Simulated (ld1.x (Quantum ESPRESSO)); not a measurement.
**Logarithmic derivatives: Nd (Z = 60), PAW**

Nd, PAW, made with ld1.x (Quantum ESPRESSO) 7.5 (LDA (PZ), scalar-relativistic). Core [Kr] 4d10 4f3, reference 5s2 5p6 5d1 6s0 6p0 (charge +2). Waves: 5s (bound): rcut 1.80, rcutus 2.00 bohr; 6s (bound, empty): rcut 1.80, rcutus 2.00 bohr; 5p (bound): rcut 2.10, rcutus 2.65 bohr; 6p (bound, empty): rcut 2.10, rcutus 2.65 bohr; 5d (bound): rcut 1.80, rcutus 2.50 bohr; 5d channel at -0.6 Ry: rcut 1.80, rcutus 2.50 bohr. Local part: all-electron potential smoothed inside 2.35 bohr (lloc = -1). Core correction: a·sin(br)/r model core, default radius (core density twice the valence density). Augmentation charge: BESSEL, radius 1.85 bohr.

The phase is arctan(r·u′/u) with u = r·R(r), unwrapped; energies in Ry, scanned from -6 to 5 Ry. A pole is an energy at which the radial function vanishes at the test radius. The pseudo phase is shifted by a multiple of π to meet the all-electron one at the reference energy, and phase errors are pseudo minus all-electron; the curves can meet again beyond the range given. Levels narrower than the energy grid can be missing from the lists of poles.

For each channel, where are the poles, and over which energies does the pseudopotential scatter like the atom?

| channel | radius (bohr) | reference energy (Ry) | poles, all-electron | poles, pseudo | unbroken range about the reference energy with phases within 0.05 rad | phase error 1 Ry above the reference energy (rad) |
| --- | --- | --- | --- | --- | --- | --- |
| s | 2.89 | -1.06 | -4.11, 2.07 | -4.11, 1.91 | below 3.0 | -0.003 |
| p | 2.89 | -0.76 | -2.56, 3.40 | -5.76, -2.56, 3.48 | above -5.6 | -0.007 |
| d | 2.89 | -1.12 | -0.30 | -0.30 | below 1.7 | -0.000 |

The ghost test of this file was not conclusive. Its overlap operator is not positive definite in a basis up to 400 Ry (lowest eigenvalue p -0.18), so the file is unfit for use: the generalised eigenproblem breaks down once the basis is large enough, and its test numbers describe a broken file.

Phases in the d channel:

| E (Ry) | all-electron | pseudo |
| --- | --- | --- |
| -6.00 | 1.411 | 1.411 |
| -5.74 | 1.407 | 1.406 |
| -5.48 | 1.401 | 1.401 |
| -5.22 | 1.396 | 1.395 |
| -4.96 | 1.389 | 1.389 |
| -4.70 | 1.382 | 1.382 |
| -4.44 | 1.374 | 1.374 |
| -4.18 | 1.365 | 1.365 |
| -3.92 | 1.355 | 1.354 |
| -3.66 | 1.342 | 1.341 |
| -3.40 | 1.327 | 1.326 |
| -3.14 | 1.308 | 1.308 |
| -2.88 | 1.284 | 1.284 |
| -2.62 | 1.252 | 1.252 |
| -2.36 | 1.206 | 1.206 |
| -2.10 | 1.135 | 1.135 |
| -1.84 | 1.006 | 1.005 |
| -1.58 | 0.709 | 0.708 |
| -1.32 | -0.121 | -0.122 |
| -1.06 | -1.017 | -1.017 |
| -0.80 | -1.348 | -1.348 |
| -0.54 | -1.492 | -1.492 |
| -0.28 | -1.575 | -1.575 |
| -0.02 | -1.634 | -1.634 |
| 0.24 | -1.682 | -1.682 |
| 0.50 | -1.728 | -1.728 |
| 0.76 | -1.776 | -1.778 |
| 1.02 | -1.832 | -1.837 |
| 1.28 | -1.906 | -1.916 |
| 1.54 | -2.016 | -2.039 |
| 1.80 | -2.200 | -2.261 |
| 2.06 | -2.559 | -2.729 |
| 2.32 | -3.213 | -3.500 |
| 2.58 | -3.842 | -4.041 |
| 2.84 | -4.176 | -4.296 |
| 3.10 | -4.347 | -4.429 |
| 3.36 | -4.447 | -4.510 |
| 3.62 | -4.513 | -4.564 |
| 3.88 | -4.560 | -4.604 |
| 4.14 | -4.595 | -4.636 |
| 4.40 | -4.623 | -4.661 |
| 4.66 | -4.646 | -4.682 |
| 4.92 | -4.665 | -4.701 |

Cost: the calculation behind this needed 2.5 s of wall time on one thread (processor not recorded).
